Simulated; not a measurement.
The gradient vanishes at this geometry of Cl4HSi2.

```xyz
7

Cl    -2.2643     1.7865     0.0000
Si    -1.2630    -0.0148     0.0000
Cl    -2.6450    -1.5339     0.0000
Si     1.0599     0.0511     0.0000
Cl     3.1543     0.2330     0.0000
Cl     1.0744    -2.0710     0.0000
H      0.8838     1.5490     0.0000
```
Charge 0, spin multiplicity 2.

Question: Is this stationary point a minimum or a saddle point for PBE/def2-TZVP, unrestricted as run? Give the evidence from the Hessian.

Answer: First-order saddle, 456i cm⁻¹. Harmonic wavenumbers (cm⁻¹): 456i, 45, 66, 92, 121, 138, 188, 223, 252, 448, 472, 563, 602, 961, 2041. The lowest imaginary mode moves mainly H7. Stepping along it and relaxing lowers the energy by 177.3 kJ/mol: the bonds are kept (that point against this one: Si–Si 2.38 against 2.32 Å; Cl–Si 2.06/2.07/2.08 against 2.05/2.06/2.10/2.12 Å; sorted bond angles differing by up to 65°; Cl–Si–Si–H torsions 60/179° against 0/180°), and the point group is then C1 (minimum). At the final point <S²> = 0.75.
